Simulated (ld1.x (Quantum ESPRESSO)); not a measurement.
# Building the ultrasoft potential for francium (Fr) (PBE, scalar-relativistic).

ld1.x (Quantum ESPRESSO) 7.5 was run on this input:

```
&input
   title='Fr', zed=87., rel=1, dft='PBE', iswitch=3,
   config='[Rn] 6d-2 7s1 7p0',
   nld=3, rlderiv=5.05, eminld=-2.0, emaxld=5.0, deld=0.02
 /
 &inputp
   pseudotype=3, tm=.true., lloc=2,
   nlcc=.false.,
   which_augfun='PSQ', rmatch_augfun_nc=.true.,
   file_pseudopw='Fr.UPF', file_wfcaegen='ae.wfc', file_wfcncgen='nc.wfc', file_beta='beta', file_chi='chi', file_wfcusgen='us.wfc'
 /
5
7S  1  0   1.00   0.00  2.80  3.90  0.0
7S  1  0   0.00   1.35  2.80  3.90  0.0
7P  2  1   0.00   0.00  3.30  3.90  0.0
7P  2  1   0.00   1.25  3.30  3.90  0.0
6D  3  2  -2.00   0.20  4.65  4.65  0.0
 &test
   configts(1)='7s1 7p0'
 /
```

Command:

```bash
ld1.x < Fr.in > Fr.out
```

The program printed (shortened: banner, matrices, multipoles, cross overlaps and the repeated all-electron block are left out):

```
[... start of the log left out ...]
     s(6P/6P) =  1.000000  <r> =   2.2592  <r2> =    5.7989  r(max) =   1.9330
     s(7S/7S) =  1.000000  <r> =   5.5138  <r2> =   34.7146  r(max) =   4.5795
     s(7P/7P) =  1.000000  <r> =   8.5605  <r2> =   84.0923  r(max) =   7.0048

     ------------------------ End of All-electron run ------------------------

     --------------------- Generating US pseudopotential ---------------------

      Generating local pot.: lloc=2, matching radius rcloc =   4.6500
      Wfc-us  7S rcutus= 3.893  Estimated cut-off energy=     7.96 Ry
      Wfc-us  7S rcutus= 3.893  Estimated cut-off energy=     5.18 Ry
      Wfc-us  7P rcutus= 3.893  Estimated cut-off energy=    10.65 Ry
      Wfc-us  7P rcutus= 3.893  Estimated cut-off energy=     5.68 Ry

     Q pseudized with Bessel functions
     Expected ecutrho=      28.3406 due to l1=  0   l2=  1

       Warning: n=1, l=0 expected 0 nodes, found 1
       Setting wfc to zero for this iteration
       (This warning will only be printed once per wavefunction)

       Zero norm: self consistency problem; state:  1 (l=  0, j=0.0)

     ------------------- End of pseudopotential generation -------------------

     Computing logarithmic derivative in   5.02971
       Zero norm: self consistency problem; state:  1 (l=  0, j=0.0)
       Zero norm: self consistency problem; state:  1 (l=  0, j=0.0)
       Zero norm: self consistency problem; state:  1 (l=  0, j=0.0)

 %%%%%%%%%%%%%%%%%%%%%%%%%%%%%%%%%%%%%%%%%%%%%%%%%%%%%%%%%%%%%%%%%%%%%%%%%%%%%%
     Error in routine run_pseudo (1):
     Errors in PS-KS equation
 %%%%%%%%%%%%%%%%%%%%%%%%%%%%%%%%%%%%%%%%%%%%%%%%%%%%%%%%%%%%%%%%%%%%%%%%%%%%%%

     stopping ...
```

The run stopped because the pseudo-atom solver did not find the valence states with the expected number of nodes, which is the usual sign of a ghost state.

The run took about 0.43 s on one core of a shared server CPU.
